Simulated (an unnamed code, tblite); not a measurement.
Series NiX2(CO)2: E(high spin) − E(low spin) (eV) at several levels, gas phase, relaxed structures; the unnamed code, xTB through tblite. Each state is relaxed at the level in the geometry column; the other columns are single points. xTB has no spin-polarisation term. Singlets are spin-restricted. Names give formal oxidation states. The structures are stationary points that may keep the symmetry of their start.

```
                    species              state           geometry  GFN1-xTB  GFN2-xTB  PBE-D4/def2-TZVP  r2SCAN-D4/def2-TZVP  PBE0-D4/def2-TZVP  LC-ωPBE/def2-TZVP
     NiCl2(CO)2 (NiC2Cl2O2)  triplet − singlet  B3LYP-D4/def2-SVP      1.66      1.57              0.81                 0.44               0.27                  –
 trans-NiH2(CO)2 (C2H2NiO2)  triplet − singlet    PBE-D4/def2-SVP      1.97      2.10              1.39                 1.30               1.41               1.51
cis-Ni(CN)2(CO)2 (NiC4N2O2)  triplet − singlet   PBE0-D4/def2-SVP      2.37      2.48              1.63                 1.15               0.73               0.99
trans-NiMe2(CO)2 (C4H6NiO2)  triplet − singlet   PBE0-D4/def2-SVP      1.67      1.60              1.25                 1.14               1.22               1.36
```

Over the 3 species that have every level, the mean is 2.00 at GFN1-xTB, 2.06 at GFN2-xTB, 1.42 at PBE-D4/def2-TZVP, 1.20 at r2SCAN-D4/def2-TZVP, 1.12 at PBE0-D4/def2-TZVP, 1.29 at LC-ωPBE/def2-TZVP.

Cost: B3LYP-D4/def2-SVP relaxation in the unnamed code (7 atoms), 31 s on 4 threads. Each time covers all that its run computed. The hosts were shared, and the unnamed code was a development build.
